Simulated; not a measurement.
The numbers below are computed, except where a source is named.
Fm93+, 7 electrons, occupied as 1s1 2s2 2p3 3s1 (not the ground configuration). Code: a radial shooting solver on a logarithmic mesh with Libxc functionals. Model: scalar-relativistic Kohn-Sham, BLYP, spin-polarised, spherical densities, finite nucleus; open shells are filled with parallel spins first (spin-orbit coupling, left out, can overturn this in heavy ions); Fermi nuclear charge, rms radius 5.89 fm (estimated from 0.836 A^(1/3) + 0.57 fm).

Unscreened Slater integrals over Kohn-Sham orbitals (hartree). They are taken over the spin-up orbitals.

\begin{tabular}{lr}
integral & value \\ \hline
F0(3s,3s) & 7.6349 \\
F0(3s,2p) & 9.9257 \\
G1(3s,2p) & 1.0942 \\
F0(3s,2s) & 9.8460 \\
G0(3s,2s) & 0.89845 \\
F0(3s,1s) & 11.811 \\
G0(3s,1s) & 0.72075 \\
F0(2p,2p) & 19.779 \\
F2(2p,2p) & 9.2802 \\
F0(2p,2s) & 19.011 \\
G1(2p,2s) & 11.106 \\
F0(2p,1s) & 27.141 \\
G1(2p,1s) & 5.1576 \\
F0(2s,2s) & 18.617 \\
F0(2s,1s) & 26.826 \\
G0(2s,1s) & 3.0452 \\
F0(1s,1s) & 81.202 \\
\end{tabular}

Derived for the open shells (J is the average intra-shell exchange parameter used in DFT+U). 2p: J = F2/5 = 1.856 hartree.

Time and hardware: the run behind this needed 0.1 s of wall time on one thread (processor not recorded).
